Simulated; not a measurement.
Species: neutral darmstadtium. Configuration: [Rn] 5f14 6d9 7d1 (a chosen configuration; the ground configuration is not known).

Calculated with a radial shooting solver on a logarithmic mesh with Libxc functionals: Dirac Kohn-Sham, SOGGA, spin-unpolarised, spherical densities, finite nucleus; open shells are shared between the two j in proportion to 2j + 1; Fermi nuclear charge, rms radius 6.05 fm (estimated from 0.836 A^(1/3) + 0.57 fm).

Energy parts (eV):
part                       energy
total                 -1225884.89
kinetic                1714299.19
electron-nucleus      -3361983.38
Hartree                 439928.31
exchange-correlation    -18129.00

Orbitals (lengths in bohr, moments of r in powers of bohr; r(90%) holds 90 % of the orbital's charge):
[
 {"orbital": "1s1/2", "occ.": "2", "eigenvalue (eV)": "-182141.0", "<r^2>": "0.0001504", "<1/r>": "177.5", "r(90%)": "0.0193", "<r>": "0.01017"},
 {"orbital": "2s1/2", "occ.": "2", "eigenvalue (eV)": "-36673.53", "<r^2>": "0.002142", "<1/r>": "47.23", "r(90%)": "0.0673", "<r>": "0.04173"},
 {"orbital": "2p1/2", "occ.": "2", "eigenvalue (eV)": "-35719.34", "<r^2>": "0.001389", "<1/r>": "47.79", "r(90%)": "0.0569", "<r>": "0.03253"},
 {"orbital": "2p3/2", "occ.": "4", "eigenvalue (eV)": "-25940.04", "<r^2>": "0.002537", "<1/r>": "28.13", "r(90%)": "0.0743", "<r>": "0.04556"},
 {"orbital": "3s1/2", "occ.": "2", "eigenvalue (eV)": "-9770.339", "<r^2>": "0.01412", "<1/r>": "16.63", "r(90%)": "0.164", "<r>": "0.1103"},
 {"orbital": "3p1/2", "occ.": "2", "eigenvalue (eV)": "-9301.272", "<r^2>": "0.01234", "<1/r>": "16.67", "r(90%)": "0.156", "<r>": "0.1021"},
 {"orbital": "3p3/2", "occ.": "4", "eigenvalue (eV)": "-6947.572", "<r^2>": "0.01831", "<1/r>": "11.43", "r(90%)": "0.188", "<r>": "0.1253"},
 {"orbital": "3d3/2", "occ.": "4", "eigenvalue (eV)": "-6206.136", "<r^2>": "0.01343", "<1/r>": "11.34", "r(90%)": "0.167", "<r>": "0.1069"},
 {"orbital": "3d5/2", "occ.": "6", "eigenvalue (eV)": "-5794.364", "<r^2>": "0.01495", "<1/r>": "10.53", "r(90%)": "0.175", "<r>": "0.1133"},
 {"orbital": "4s1/2", "occ.": "2", "eigenvalue (eV)": "-2757.187", "<r^2>": "0.06359", "<1/r>": "7.086", "r(90%)": "0.340", "<r>": "0.2369"},
 {"orbital": "4p1/2", "occ.": "2", "eigenvalue (eV)": "-2528.329", "<r^2>": "0.06176", "<1/r>": "7.011", "r(90%)": "0.338", "<r>": "0.2324"},
 {"orbital": "4p3/2", "occ.": "4", "eigenvalue (eV)": "-1862.952", "<r^2>": "0.08603", "<1/r>": "5.229", "r(90%)": "0.397", "<r>": "0.2751"},
 {"orbital": "4d3/2", "occ.": "4", "eigenvalue (eV)": "-1504.647", "<r^2>": "0.08194", "<1/r>": "5.061", "r(90%)": "0.394", "<r>": "0.2667"},
 {"orbital": "4d5/2", "occ.": "6", "eigenvalue (eV)": "-1395.028", "<r^2>": "0.08891", "<1/r>": "4.773", "r(90%)": "0.409", "<r>": "0.2782"},
 {"orbital": "4f5/2", "occ.": "6", "eigenvalue (eV)": "-924.0627", "<r^2>": "0.07672", "<1/r>": "4.556", "r(90%)": "0.393", "<r>": "0.2577"},
 {"orbital": "4f7/2", "occ.": "8", "eigenvalue (eV)": "-892.0684", "<r^2>": "0.07979", "<1/r>": "4.449", "r(90%)": "0.400", "<r>": "0.2631"},
 {"orbital": "5s1/2", "occ.": "2", "eigenvalue (eV)": "-699.5463", "<r^2>": "0.2480", "<1/r>": "3.266", "r(90%)": "0.663", "<r>": "0.4706"},
 {"orbital": "5p1/2", "occ.": "2", "eigenvalue (eV)": "-598.2766", "<r^2>": "0.2581", "<1/r>": "3.164", "r(90%)": "0.680", "<r>": "0.4790"},
 {"orbital": "5p3/2", "occ.": "4", "eigenvalue (eV)": "-410.6784", "<r^2>": "0.3572", "<1/r>": "2.472", "r(90%)": "0.799", "<r>": "0.5640"},
 {"orbital": "5d3/2", "occ.": "4", "eigenvalue (eV)": "-262.6954", "<r^2>": "0.4077", "<1/r>": "2.265", "r(90%)": "0.865", "<r>": "0.5996"},
 {"orbital": "5d5/2", "occ.": "6", "eigenvalue (eV)": "-235.8522", "<r^2>": "0.4438", "<1/r>": "2.146", "r(90%)": "0.903", "<r>": "0.6258"},
 {"orbital": "5f5/2", "occ.": "6", "eigenvalue (eV)": "-63.3562", "<r^2>": "0.6492", "<1/r>": "1.751", "r(90%)": "1.13", "<r>": "0.7451"},
 {"orbital": "5f7/2", "occ.": "8", "eigenvalue (eV)": "-57.9979", "<r^2>": "0.6829", "<1/r>": "1.704", "r(90%)": "1.16", "<r>": "0.7639"},
 {"orbital": "6s1/2", "occ.": "2", "eigenvalue (eV)": "-122.5896", "<r^2>": "1.068", "<1/r>": "1.427", "r(90%)": "1.38", "<r>": "0.9786"},
 {"orbital": "6p1/2", "occ.": "2", "eigenvalue (eV)": "-87.4016", "<r^2>": "1.240", "<1/r>": "1.312", "r(90%)": "1.50", "<r>": "1.052"},
 {"orbital": "6p3/2", "occ.": "4", "eigenvalue (eV)": "-50.9074", "<r^2>": "1.893", "<1/r>": "1.009", "r(90%)": "1.86", "<r>": "1.298"},
 {"orbital": "6d3/2", "occ.": "3.6", "eigenvalue (eV)": "-12.6987", "<r^2>": "3.712", "<1/r>": "0.7260", "r(90%)": "2.71", "<r>": "1.786"},
 {"orbital": "6d5/2", "occ.": "5.4", "eigenvalue (eV)": "-10.1634", "<r^2>": "4.383", "<1/r>": "0.6674", "r(90%)": "2.96", "<r>": "1.936"},
 {"orbital": "7s1/2", "occ.": "0", "eigenvalue (eV)": "-12.7764", "<r^2>": "7.159", "<1/r>": "0.5066", "r(90%)": "3.66", "<r>": "2.521"},
 {"orbital": "7p1/2", "occ.": "0", "eigenvalue (eV)": "-6.2384", "<r^2>": "11.45", "<1/r>": "0.4015", "r(90%)": "4.72", "<r>": "3.159"},
 {"orbital": "7p3/2", "occ.": "0", "eigenvalue (eV)": "-3.5099", "<r^2>": "21.66", "<1/r>": "0.2915", "r(90%)": "6.61", "<r>": "4.314"},
 {"orbital": "7d3/2", "occ.": "0.4", "eigenvalue (eV)": "-0.7080", "<r^2>": "126.7", "<1/r>": "0.1105", "r(90%)": "15.5", "<r>": "10.61"},
 {"orbital": "7d5/2", "occ.": "0.6", "eigenvalue (eV)": "-0.6846", "<r^2>": "132.1", "<1/r>": "0.1076", "r(90%)": "15.7", "<r>": "10.86"}
]

The highest occupied level is 7d5/2 at -0.685 eV. The configuration is held as typed, so some empty levels lie below it. The electron density at the nucleus is 2.912e+07 e/bohr^3.

Run on one thread of a shared host, so times are rough (Arm Neoverse N1): 0.36 s of CPU time, 0.36 s wall, 18 iterations on 2440 mesh points.
